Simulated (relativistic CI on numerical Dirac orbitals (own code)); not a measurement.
Level scheme of Rf LXXXI

Computed by Dirac-Coulomb-Breit CI, separate exchange-only KLI orbitals for each configuration, model QED (radiative potential, 1s self-energy scaled to tabulated hydrogen-like ionisation energies), unscaled Slater integrals (own radial code, finite nucleus).

Configuration list (outside the closed core [Ne]): 3s2 3p6 3d6, 3s2 3p5 3d7, 3s2 3p4 3d8, 3s 3p6 3d7, 3p6 3d8, 3s 3p5 3d8, 3s2 3p6 3d5 4s, 3s2 3p6 3d5 4p, 3s2 3p4 3d7 4s, 3s2 3p6 3d5 4d, 3s2 3p5 3d6 4s, 3s2 3p6 3d5 4f, 3s2 3p6 3d4 4s2, 3s2 3p6 3d5 5s, 3s2 3p5 3d5 4s2, 3s 3p6 3d6 4s. Levels of other configurations are missing.

The lowest level is 3s2 3p6 3d6 3F_4, with 43 % of that term; Hund's rules for 3s2 3p6 3d6 give 5D with J = 4, of which the calculation keeps J, while another term leads.

| No. | Configuration | Term | J | E (10³ cm⁻¹) | % | Next component (%) | Landé g |
| --- | --- | --- | --- | --- | --- | --- | --- |
| 1 | 3s2 3p6 3d6 | 3F | 4 | 0.0 | 43 | 22 5D | 1.189 |
| 2 | 3s2 3p6 3d6 | 3P | 2 | 113.9 | 35 | 23 3D | 1.200 |
| 3 | 3s2 3p6 3d6 | 3P | 0 | 382.4 | 60 | 32 1S |  |
| 4 | 3s2 3p6 3d6 | 5D | 4 | 2733.1 | 47 | 23 3H | 1.171 |
| 5 | 3s2 3p6 3d6 | 5D | 3 | 2740.2 | 51 | 31 3F | 1.277 |
| 6 | 3s2 3p6 3d6 | 3H | 6 | 2806.9 | 62 | 38 1I | 1.078 |
| 7 | 3s2 3p6 3d6 | 5D | 1 | 2809.6 | 38 | 32 3P | 1.177 |
| 8 | 3s2 3p6 3d6 | 3G | 5 | 2818.7 | 63 | 37 3H | 1.113 |
| 9 | 3s2 3p6 3d6 | 3F | 2 | 2929.1 | 46 | 28 3P | 1.000 |
| 10 | 3s2 3p6 3d6 | 3D | 3 | 2945.4 | 35 | 23 1F | 1.059 |
| 11 | 3s2 3p6 3d6 | 3P | 0 | 3051.2 | 51 | 44 1S |  |
| 12 | 3s2 3p6 3d6 | 1G | 4 | 3126.9 | 51 | 25 3F | 1.038 |
| 13 | 3s2 3p6 3d6 | 3F | 3 | 3154.5 | 59 | 35 1F | 1.042 |
| 14 | 3s2 3p6 3d6 | 3P | 1 | 3159.1 | 76 | 19 3D | 1.285 |
| 15 | 3s2 3p6 3d6 | 1D | 2 | 3164.1 | 33 | 25 3P | 1.101 |
| 16 | 3s2 3p6 3d6 | 5D | 2 | 5536.6 | 66 | 19 3P | 1.391 |
| 17 | 3s2 3p6 3d6 | 5D | 0 | 5568.0 | 68 | 29 1S |  |
| 18 | 3s2 3p6 3d6 | 3H | 4 | 5585.2 | 42 | 32 3F | 1.094 |
| 19 | 3s2 3p6 3d6 | 5D | 3 | 5628.9 | 40 | 18 3G | 1.190 |
| 20 | 3s2 3p6 3d6 | 3H | 5 | 5631.2 | 63 | 37 3G | 1.069 |
| 21 | 3s2 3p6 3d6 | 1I | 6 | 5653.7 | 62 | 38 3H | 1.037 |
| 22 | 3s2 3p6 3d6 | 3F | 3 | 5738.2 | 42 | 34 3G | 0.979 |
| 23 | 3s2 3p6 3d6 | 3D | 1 | 5755.4 | 51 | 37 3P | 0.962 |
| 24 | 3s2 3p6 3d6 | 1G | 4 | 5761.8 | 47 | 41 3G | 1.019 |
| 25 | 3s2 3p6 3d6 | 3F | 2 | 5795.9 | 35 | 30 3P | 1.035 |
| 26 | 3s2 3p6 3d6 | 3F | 2 | 5956.4 | 62 | 23 3P | 0.895 |
| 27 | 3s2 3p6 3d6 | 3F | 4 | 6016.7 | 63 | 33 1G | 1.142 |
| 28 | 3s2 3p6 3d6 | 1D | 2 | 6228.8 | 69 | 14 3P | 1.032 |
| 29 | 3s2 3p6 3d6 | 1S | 0 | 6473.6 | 75 | 24 3P |  |
| 30 | 3p5 3d7(4F) | 5G° | 6 | 6873.2 | 54 | 39 3H° | 1.222 |
| 31 | 3p5 3d7(2G) | 3G° | 5 | 7003.5 | 46 | 34 5F° | 1.201 |
| 32 | 3p5 3d7(2D) | 3P° | 0 | 7027.6 | 60 | 33 1S° |  |
| 33 | 3p5 3d7(2P) | 3D° | 3 | 7039.7 | 50 | 18 3F° | 1.212 |
| 34 | 3p5 3d7(2P) | 3P° | 2 | 7222.8 | 34 | 27 1D° | 1.236 |
| 35 | 3p5 3d7(2D) | 3F° | 4 | 7229.1 | 56 | 21 5D° | 1.234 |
| 36 | 3p5 3d7(2D) | 3P° | 2 | 7378.5 | 34 | 22 1D° | 1.198 |
| 37 | 3p5 3d7(4F) | 3F° | 4 | 7445.2 | 43 | 20 5D° | 1.183 |
| 38 | 3p5 3d7(2D) | 3D° | 3 | 7470.4 | 50 | 16 1F° | 1.196 |
| 39 | 3p5 3d7(2D) | 3D° | 3 | 7610.8 | 40 | 19 1F° | 1.220 |
| 40 | 3p5 3d7(2P) | 1P° | 1 | 7630.3 | 30 | 25 3D° | 1.200 |
| 41 | 3p5 3d7(2D) | 3P° | 1 | 7797.4 | 33 | 28 1P° | 1.135 |
| 42 | 3s2 3p6 3d6 | 3P | 1 | 8412.2 | 55 | 45 5D | 1.477 |
| 43 | 3s2 3p6 3d6 | 1G | 4 | 8538.4 | 32 | 25 3F | 1.019 |
| 44 | 3s2 3p6 3d6 | 1D | 2 | 8624.6 | 25 | 25 3P | 1.144 |
| 45 | 3s2 3p6 3d6 | 3F | 3 | 8655.8 | 35 | 22 1F | 1.052 |

Energies count from the lowest computed level; ° marks odd parity. Percentages are summed over parent terms; the parents shown are those of the largest component, closed shells are left out there.

The mean weight of the leading LS term, summed over parents, in these 45 levels is 49 %, and that of the leading jj configuration (from the same eigenvectors) 100 %, so jj coupling describes them better and the LS labels are nominal.

At this charge energies of transitions that change n are usually good to better than 1 %, and those within a shell (Δn = 0) to a few per cent.

LS names give the leading component of a level, which can be under half, so a name can repeat, a term be missing and a line seem to break the LS rules.

Timing: the run behind this took 2.3 s of wall time on one thread (processor not recorded).
